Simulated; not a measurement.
Results of a calculation; reference values are marked as such.
B IV, configuration 2p2 (not the ground configuration). Level of theory: scalar-relativistic Kohn-Sham, BLYP, spin-unpolarised, spherical densities, finite nucleus; Fermi nuclear charge, rms radius 2.406 fm (a radial shooting solver on a logarithmic mesh with Libxc functionals).

Unscreened Slater integrals over Kohn-Sham orbitals (eV). Empty in this configuration: 1s.

| integral | value |
|---|---|
| F0(2p,2p) | 22.676 |
| F2(2p,2p) | 10.818 |
| F0(2p,1s) | 30.763 |
| G1(2p,1s) | 5.6830 |
| F0(1s,1s) | 86.711 |

Derived for the open shells (J is the average intra-shell exchange parameter used in DFT+U). 2p: J = F2/5 = 2.164 eV; in LS coupling 1D lies 6 F2/25 = 2.596 eV above 3P.

The run behind this took 0.04 s on one thread (processor not recorded).
